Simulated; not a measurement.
Correlation energies from several functionals, in hartree. Species: Hg [Hg]; Au+ [Xe] 4f14 5d10; Bk4+ [Rn] 5f7; Br2+ [Ar] 3d10 4s2 4p3. All-electron calculation, non-relativistic Kohn-Sham, PBE, spin-polarised, spherical densities, point nucleus. Program: a radial shooting solver on a logarithmic mesh with Libxc functionals. Every spin shell is full or empty, so the densities are truly spherical. Functionals are evaluated on that one density, not self-consistently.

functional       Hg      Au+     Bk4+     Br2+
PW92        -8.3220  -8.1735  -10.085  -3.0374
VWN5        -8.3557  -8.2070  -10.125  -3.0520
PZ          -8.3288  -8.1797  -10.089  -3.0315
Wigner      -4.3261  -4.2345  -4.9893  -1.6903
Chachiyo    -8.2303  -8.0836  -9.9753  -2.9919
PBEsol      -5.4878  -5.3874  -6.6990  -1.8425
LYP         -4.3443  -4.2628  -5.1600  -1.6039
P86         -5.5101  -5.4045  -6.7317  -1.8308
PW91        -5.2576  -5.1648  -6.4383  -1.7508
OP (B88)    -4.2556  -4.1844  -5.0867  -1.5432
TPSS        -4.9011  -4.8136  -6.0045  -1.6123
revTPSS     -4.9440  -4.8533  -6.0466  -1.6358
r2SCAN      -4.9599  -4.8593  -6.0659  -1.6274

Timing: 4 timed runs behind this took 0.27 to 0.48 s of wall time each, on one thread (processor not recorded).
